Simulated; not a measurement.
C4HF5 (`F/C=C(/F)C(F)=C(F)F`). Total charge 0; spin multiplicity 1. All single points use the PBE0-D4/def2-TZVP geometry. It is one conformer, not always the lowest.

```xyz
10

F    -1.951   -0.715   -0.138
C    -1.249   -0.089   -1.074
C     0.048    0.150   -0.928
F     0.701    0.734   -1.943
C     0.874   -0.158    0.221
F     2.043   -0.757   -0.033
C     0.563    0.112    1.485
F    -0.521    0.736    1.855
F     1.309   -0.222    2.501
H    -1.817    0.209   -1.946
```

**Question.** What is the dipole moment at PBE/def2-TZVPP? (Best estimate.)

**Answer.** Computed: 1.17 D, with components (-1.08, 0.36, -0.27) D in this frame, pointing from negative to positive charge.

**Question.** And with r2SCAN, B3LYP, ωB97M-V? (Best estimate.)

**Answer.** Computed: r2SCAN 1.23 D, B3LYP 1.32 D, ωB97M-V 1.33 D.

**Question.** Give the Mulliken charges with PBE, ωB97M-V, B3LYP in def2-TZVPP. (Best estimate.)

**Answer.** Computed: 
```json
{"atom": "F1", "PBE": "-0.14", "ωB97M-V": "-0.18", "B3LYP": "-0.18"}
{"atom": "C2", "PBE": "0.04", "ωB97M-V": "0.08", "B3LYP": "0.07"}
{"atom": "C3", "PBE": "0.13", "ωB97M-V": "0.14", "B3LYP": "0.16"}
{"atom": "F4", "PBE": "-0.15", "ωB97M-V": "-0.18", "B3LYP": "-0.19"}
{"atom": "C5", "PBE": "0.06", "ωB97M-V": "0.11", "B3LYP": "0.11"}
{"atom": "F6", "PBE": "-0.14", "ωB97M-V": "-0.18", "B3LYP": "-0.19"}
{"atom": "C7", "PBE": "0.30", "ωB97M-V": "0.36", "B3LYP": "0.38"}
{"atom": "F8", "PBE": "-0.10", "ωB97M-V": "-0.14", "B3LYP": "-0.14"}
{"atom": "F9", "PBE": "-0.10", "ωB97M-V": "-0.14", "B3LYP": "-0.14"}
{"atom": "H10", "PBE": "0.11", "ωB97M-V": "0.12", "B3LYP": "0.13"}
```

B3LYP here is the variant with VWN-RPA as its local correlation; programs differ in this.

Wall-clock times of runs on this molecule (10 atoms): PBE0-D4/def2-TZVPP single point, 4.8 s; B97M-V/def2-TZVPP single point, 14 s; wB97M-V/def2-TZVPP single point, 18 s; PBE0-D4/def2-TZVP relaxation, 67 s; PBE0-D4/def2-TZVP vibrational analysis, 4.8 min. They ran on 4 threads of Arm Neoverse V1. The hosts were shared, and the program was a development build.
